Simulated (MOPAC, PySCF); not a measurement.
[Zr(OCH3)3(H)], neutral singlet in the gas phase. 

Cartesian coordinates (Å):
```xyz
17

Zr     0.0731    -0.6471    -0.3200
O      0.9949     0.3213    -1.7161
C      1.8261     0.9493    -2.6478
H      2.4036     1.7793    -2.1794
H      1.2253     1.3797    -3.4806
H      2.5537     0.2299    -3.0896
O      0.1324    -2.5663    -0.5455
C      0.3573    -3.9401    -0.6691
H      1.4134    -4.1514    -0.9555
H     -0.3018    -4.3783    -1.4525
H      0.1489    -4.4694     0.2888
O      0.5574    -0.0642     1.4581
C      1.0686     0.2645     2.7166
H      1.4589    -0.6370     3.2429
H      0.2751     0.7148     3.3549
H      1.8994     1.0026     2.6346
H     -1.7419    -0.1804    -0.5108
```
Charge 0, multiplicity 1.

All levels are single points at this geometry (BP86-D3(BJ)/def2-SVP); Pople sets use spherical d functions. Orbital energies aren't observables, and empty levels follow the basis.

M06-2X/6-31G* (LANL2DZ on Zr) in PySCF gives dipole (D) = 3.22.

Q: Estimate the dipole (D) from each of these levels: B3LYP-D3(BJ)/def2-TZVP in PySCF; PBE-D3(BJ)/def2-TZVP in PySCF; TPSSh-D3(BJ)/def2-TZVP in PySCF; B3LYP/6-311+G** (LANL2DZ on Zr) in PySCF; PBE/6-31G* (LANL2DZ on Zr) in PySCF; SVWN5/6-31G* (LANL2DZ on Zr) in PySCF; PM6 in MOPAC; PM7 in MOPAC.

A: 
```tsv
level	dipole (D)
B3LYP-D3(BJ)/def2-TZVP in PySCF	2.95
PBE-D3(BJ)/def2-TZVP in PySCF	2.99
TPSSh-D3(BJ)/def2-TZVP in PySCF	3.03
B3LYP/6-311+G** (LANL2DZ on Zr) in PySCF	2.99
PBE/6-31G* (LANL2DZ on Zr) in PySCF	3.43
SVWN5/6-31G* (LANL2DZ on Zr) in PySCF	3.52
PM6 in MOPAC	4.16
PM7 in MOPAC	1.49
```
